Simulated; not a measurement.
I4+, configuration [Kr] 4d10 5s2 5p1. Method: Dirac Kohn-Sham, HCTH/407, spin-unpolarised, spherical densities, point nucleus; open shells fill j = l - 1/2 first; computed with a radial shooting solver on a logarithmic mesh with Libxc functionals.

Unscreened Slater integrals over Kohn-Sham orbitals (hartree). Large and small components are both included. Empty in this configuration: 5p3/2.

integral,value
"F0(5p1/2,5p1/2)",0.45252
"F0(5p1/2,5s1/2)",0.47607
"G1(5p1/2,5s1/2)",0.32579
"F0(5p1/2,4d5/2)",0.55773
"G3(5p1/2,4d5/2)",0.053042
"F0(5p1/2,4d3/2)",0.55862
"G1(5p1/2,4d3/2)",0.055309
"F0(5p1/2,5p3/2)",0.44524
"G2(5p1/2,5p3/2)",0.24170
"F0(5s1/2,5s1/2)",0.50506
"F0(5s1/2,4d5/2)",0.61165
"G2(5s1/2,4d5/2)",0.079134
"F0(5s1/2,4d3/2)",0.61279
"G2(5s1/2,4d3/2)",0.076741
"F0(5s1/2,5p3/2)",0.46719
"G1(5s1/2,5p3/2)",0.31180
"F0(4d5/2,4d5/2)",0.98897
"F2(4d5/2,4d5/2)",0.50202
"F4(4d5/2,4d5/2)",0.33363
"F0(4d5/2,4d3/2)",0.99472
"F2(4d5/2,4d3/2)",0.50475
"G2(4d5/2,4d3/2)",0.50424
"G4(4d5/2,4d3/2)",0.33515
"F0(4d5/2,5p3/2)",0.54251
"F2(4d5/2,5p3/2)",0.16100
"G1(4d5/2,5p3/2)",0.050536
"G3(4d5/2,5p3/2)",0.047992
"F0(4d3/2,4d3/2)",1.0006
"F2(4d3/2,4d3/2)",0.50766
"F0(4d3/2,5p3/2)",0.54335
"F2(4d3/2,5p3/2)",0.15929
"G1(4d3/2,5p3/2)",0.049083
"G3(4d3/2,5p3/2)",0.046883
"F0(5p3/2,5p3/2)",0.43843
"F2(5p3/2,5p3/2)",0.23903

Run time: the run behind this took 0.21 s (wall time) on one thread (processor not recorded).
